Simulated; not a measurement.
The same molecule with X = B, Al, Ga. PBE0-D4/def2-TZVP geometries, multiplicity 1. Each molecule was computed in one conformer, which needn't be the lowest.

Scalar relativity is left out up to krypton.

| X | molecule | mean X–C bond length / Å | mean X–H bond length / Å | mean X–N bond length / Å | LUMO energy (B3LYP/def2-TZVPP) / eV | size of the dipole moment (PBE/def2-TZVPP) / D | HOMO energy (ωB97M-V/def2-TZVPP) / eV |
| --- | --- | --- | --- | --- | --- | --- | --- |
| Al | `N=[CH][AlH][NH2]` | 1.974 | 1.578 | 1.769 | -1.47 | 2.70 | -9.17 |
| Ga | `N=[CH][GaH][NH2]` | 1.987 | 1.561 | 1.805 | -1.65 | 0.66 | -9.19 |

(1) Give the row for X = B, `N=CBN`. (Best estimate.)

Results:

(1) Computed: 
```json
{"X": "B", "molecule": "`N=CBN`", "mean X–C bond length / Å": "1.572", "mean X–H bond length / Å": "1.194", "mean X–N bond length / Å": "1.388", "LUMO energy (B3LYP/def2-TZVPP) / eV": "-1.40", "size of the dipole moment (PBE/def2-TZVPP) / D": "3.48", "HOMO energy (ωB97M-V/def2-TZVPP) / eV": "-9.58"}
```

From B to Ga the mean X–C bond length rises at each step, by 0.415 Å in all; the mean X–H bond length isn't monotonic: highest at Al, lowest at B; the mean X–N bond length rises at each step, by 0.417 Å in all; the LUMO energy (B3LYP/def2-TZVPP) falls at each step, by 0.25 eV in all; the HOMO energy (ωB97M-V/def2-TZVPP) isn't monotonic: highest at Al, lowest at B. Dipoles are sizes alone, and their direction can turn along the series.

B3LYP here is the variant with VWN-RPA as its local correlation; programs differ in this.

Positive LUMOs are unbound, so they and the gaps depend on the basis.

Wall-clock times of runs on species here (9 atoms): PBE0-D4/def2-TZVPP single point (3 runs), 2.1 to 3.2 s each on 2 threads; PBE0-D4/def2-TZVP vibrational analysis (3 runs), 65 s to 1.7 min each on 2 threads, plus one NVIDIA H100 GPU for one of the runs. They ran on various AMD EPYC and Arm Neoverse processors. The hosts and some GPUs were shared, and the program was a development build.
